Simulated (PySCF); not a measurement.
# Splitting trees

Mapped SMILES: `[CH3:1][CH2:2][n:3]1[cH:4][cH:5][cH:6][n:7]1`; H(Xn) means a hydrogen on atom n.

- J couplings at B3LYP/pcJ-1 (spin–dipole term only in couplings to heteroatoms)
- PBE0-D3(BJ)/def2-SVP geometry
- σ from GIAO-PBE/pcSseg-2
- program: PySCF
- a single conformation, no solvent, one averaged value for each set of equivalent atoms, non-relativistic Hamiltonian

References, each an isolated molecule treated in the same way: ¹H, ¹³C against TMS.

Spectrometer: 800 MHz for ¹H. First-order analysis; couplings under 1 Hz (under 4 Hz in carbon signals) are ignored, and nearly equal couplings are merged; the smaller ones broaden or split the lines further.

Task: What pattern does H(C1) show (¹H)?

Result: A triplet at δ 1.39: 8.1 Hz to H(C2) (2 × ¹H, 3 bonds away). Lines in Hz from the centre (relative intensity): +8.1 (1), +0.0 (2), -8.1 (1). The outer lines are 16.2 Hz apart, the sum of the couplings kept, or 0.020 ppm at this field.

Task: What pattern does H(C4) show (¹H)?

Result: A doublet at δ 7.20: 2.6 Hz to H(C5) (1 × ¹H, 3 bonds away). Lines in Hz from the centre (relative intensity): +1.3 (1), -1.3 (1). The outer lines are 2.6 Hz apart, the sum of the couplings kept, or 0.003 ppm at this field.

Task: What pattern does H(C5) show (¹H)?

Result: A triplet at δ 6.29: 2.3 Hz to H(C4) and H(C6) (2 × ¹H, 3 bonds away). Lines in Hz from the centre (relative intensity): +2.3 (1), +0.0 (2), -2.3 (1). The outer lines are 4.6 Hz apart, the sum of the couplings kept, or 0.006 ppm at this field.

Task: What pattern does C4 show in the proton-coupled ¹³C spectrum?

Result: A doublet of doublets of doublets at δ 130.5: 193.2 Hz to H(C4) (1 × ¹H, 1 bond away), 9.8 Hz to H(C5) (1 × ¹H, 2 bonds away), 4.8 Hz to H(C6) (1 × ¹H, 3 bonds away). Lines in Hz from the centre (relative intensity): +103.9 (1), +99.1 (1), +94.1 (1), +89.3 (1), -89.3 (1), -94.1 (1), -99.1 (1), -103.9 (1). The outer lines are 207.8 Hz apart, the sum of the couplings kept, or 1.033 ppm at this field.

Unscaled 3J(H,H) at this level run about 10 % above measured values.

Wall-clock times with 15 atoms in the input: B3LYP/pcJ-1 indirect spin-spin coupling, 56 s; PBE/pcSseg-2 NMR shielding, 89 s. They ran on one thread (processor not recorded). Each time covers all that its run computed.
